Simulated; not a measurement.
Gas-phase electronic energies from the program, PBE0-D4/def2-TZVP geometries. CBS: MP2 limit from def2 TZ/QZ plus the TZ coupled-cluster correction, frozen cores. This one scheme is used for every species. Functionals use def2-TZVPP. B3LYP here is the variant with VWN-RPA as its local correlation; programs differ in this. One conformer a species, not always the lowest.

Reaction (formal exchange of groups at the Si–N bond): `N[SiH]1C[SiH2]1` + `BCl` → `ClB[SiH]1C[SiH2]1` + NH₃

CCSD(T)/CBS gives +0.32 eV.

(1) Another level gave +0.40 eV. Which?
A. CCSD/def2-TZVPP
B. B3LYP-D4/def2-TZVPP
C. PBE-D4/def2-TZVPP
D. PBE0-D4/def2-TZVPP

Largest T1 diagnostic among the species: 0.015.

## Answers

(1) A. CCSD/def2-TZVPP 0.40, B3LYP-D4 0.33, PBE0-D4 0.22, PBE-D4 0.11 eV.

From PBE to PBE0 (25 % exact exchange), in def2-TZVPP and without D4, ΔE moves by +0.10 eV. In def2-TZVPP, CCSD(T) changes the Hartree–Fock value by −0.37 eV (the triples alone add −0.07 eV) and MP2 changes it by −0.33 eV.

CCSD(T)/CBS has its own doubt, a few kJ/mol and more with outer-core shells, so smaller differences from it don't rank the levels.

Wall times of runs on species here (4 to 11 atoms): PBE0-D4/def2-TZVPP single point (4 runs), 0.46 to 4.8 s each; CCSD(T)/def2-TZVPP single point (4 runs), 1.1 s to 3.2 min each. They ran on 2 to 4 threads of various AMD EPYC, Arm Neoverse and Intel Xeon processors (where recorded). Some hosts were shared, so the times are rough. The program was a development build.
